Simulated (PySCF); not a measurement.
C2F3N (SMILES N#CC(F)(F)F), singlet, at a GFN2-xTB geometry. Base run: PySCF with DF-SVWN5/d-aug-cc-pVDZ.

Here is a job for PySCF.
```python
from pyscf import gto, scf, dft
import numpy

mol = gto.M(
    atom='''
C    -0.000324    0.003260   -0.307768
C     0.001231   -0.012387    1.169363
F    -0.008066    1.253823   -0.776566
F     1.081443   -0.608086   -0.797436
F    -1.075871   -0.620639   -0.795299
N     0.002429   -0.024446    2.307734
''',
    basis='d-aug-cc-pvdz',
    charge=0,
    spin=0,
    verbose=4,
)
print('smallest overlap eigenvalue', numpy.linalg.eigvalsh(mol.intor('int1e_ovlp'))[0])

mf = dft.RKS(mol)
mf.xc = 'lda,vwn'
mf = mf.density_fit(auxbasis='def2-universal-jkfit')
mf.kernel()
```

Each row names what was changed in the base input (PySCF 2.14.0). The threshold rows call `scf.addons.remove_linear_dep_(mf, threshold=t, lindep=t)`, with the trigger `lindep` set to the same value as the threshold.

```csv
change,ΔE vs base (mEh),basis functions,orbitals kept,dipole (D),SCF cycles,outcome
base,0.000,192,192,1.28,10,converged
remove_linear_dep_ threshold = 1e-6,0.000,192,192,1.28,10,converged
cart = on,-17.373,210,209,1.29,10,converged
remove_linear_dep_ threshold = 1e-4,-,192,-,-,50,not converged
remove_linear_dep_ threshold = 1e-8,0.000,192,192,1.28,10,converged
remove_linear_dep_ threshold = 1e-3,-,192,-,-,50,not converged
remove_linear_dep_ threshold = 1e-5,-,192,-,-,50,not converged
remove_linear_dep_ threshold = 1e-2,-,192,-,-,50,not converged
```
